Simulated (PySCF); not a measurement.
Compound: C6H7OS (doublet state).
Numbering: `[O:1]=[S@@:2]1[CH:3]=[CH:4][CH:5]2[CH2:6][C:7]1[CH2:8]2` (hydrogens: H9 on C3; H10 on C4; H11 on C5; H12, H13 on C6; H14, H15 on C8)

Structure used (GFN2-xTB), in Å, numbered top down from 1:
```
atom  x, y, z in Å
O1     0.5617    2.8031    0.1720
S2     0.6906    1.6001    0.9974
C3     1.6430    0.4226   -0.0720
C4     1.0767   -0.6247   -0.6408
C5    -0.3693   -0.9252   -0.4092
C6    -1.1852    0.3768   -0.6246
C7    -0.8287    0.6622    0.8093
C8    -0.6587   -0.8024    1.1108
H9     2.6684    0.7195   -0.2081
H10    1.6340   -1.2891   -1.2890
H11   -0.7152   -1.8252   -0.9175
H12   -2.2425    0.1750   -0.7838
H13   -0.8261    1.0956   -1.3594
H14   -1.5878   -1.2965    1.3918
H15    0.1347   -1.0837    1.8010
```

Method: PySCF 2.14.0, UKS B3LYP, pcH-1 on C H O S, non-relativistic, mean-field spin-orbit, GIAO. Isolated species at its GFN2-xTB geometry, gas phase. Couplings are sensitive to structure, and on GFN2-xTB geometries they can be far from those on DFT ones. Stability of the SCF solution: not tested.

Principal values of hyperfine tensors in MHz (contact, dipolar and spin–orbit terms together), for some of the nuclei:

```tsv
atom	isotope	A1	A2	A3
C7	13C	221.39	222.90	427.23
C5	13C	48.63	49.41	68.21
H14	1H	47.55	47.97	63.19
H12	1H	42.46	42.85	59.25
H11	1H	42.70	45.16	52.47
C3	13C	38.28	39.11	57.93
S2	33S	32.18	33.73	43.72
H9	1H	19.99	22.24	29.32
```

(1) Give the isotropic coupling of each nucleus in MHz and in mT (g = 2.0029), and the anisotropic part.

(2) What spin density at the nucleus of H14 lies behind its contact coupling (g_N = 5.58569)?

(3) C8 (13C, g_N = 1.40482) isn't in the table. Its spin density at the nucleus is -0.01187 bohr⁻³. What is its contact coupling?

(4) Name the largest traceless tensor T of the table and describe it.

(5) What first-order splitting does C5 cause when the field lies along A1, A2 or A3 of its tensor (g taken as isotropic, no quadrupole term)?

Answers

(1) a_iso is a third of the trace, T = A − a_iso, and a(mT) = a(MHz)/(g × 13.996).

| atom | a_iso (MHz) | a_iso (mT) | T1 | T2 | T3 |
| --- | --- | --- | --- | --- | --- |
| C7 | 290.51 | 10.363 | -69.11 | -67.61 | 136.72 |
| C5 | 55.42 | 1.977 | -6.79 | -6.00 | 12.79 |
| H14 | 52.90 | 1.887 | -5.35 | -4.93 | 10.28 |
| H12 | 48.19 | 1.719 | -5.73 | -5.34 | 11.06 |
| H11 | 46.78 | 1.669 | -4.08 | -1.62 | 5.70 |
| C3 | 45.11 | 1.609 | -6.82 | -6.00 | 12.82 |
| S2 | 36.54 | 1.304 | -4.36 | -2.82 | 7.18 |
| H9 | 23.85 | 0.851 | -3.86 | -1.61 | 5.47 |

(2) a_FC = (2μ0/3) gₑ μB g_N μN ρ(0)/(2S·h) = 800.24 MHz × g_N × ρ(0)/(2S), with ρ in bohr⁻³. With a_FC = 52.90 MHz and 2S = 1, ρ(0) = 0.01183 bohr⁻³. In magnitude that is 3.7 % of the 1/π = 0.318 of a free hydrogen atom.

(3) By the same relation, a_FC = -13.35 MHz. Its full tensor has the principal values -18.99, -16.25, -4.79 MHz.

(4) C7: -69.1, -67.6, 136.7 MHz, axial, in the ratio −1:−1:+2, the form that spin in one p orbital centred on that nucleus gives.

(5) 2 lines (I = 1/2), spaced by |A_i|/(g × 13.996): 1.73, 1.76, 2.43 mT along the axes of A1, A2 and A3.

The PySCF run behind this (15 atoms in its input) took 3.1 min on one thread of Intel Xeon at 2.5 GHz, with a peak memory of 1 GiB. The host was shared with other jobs.
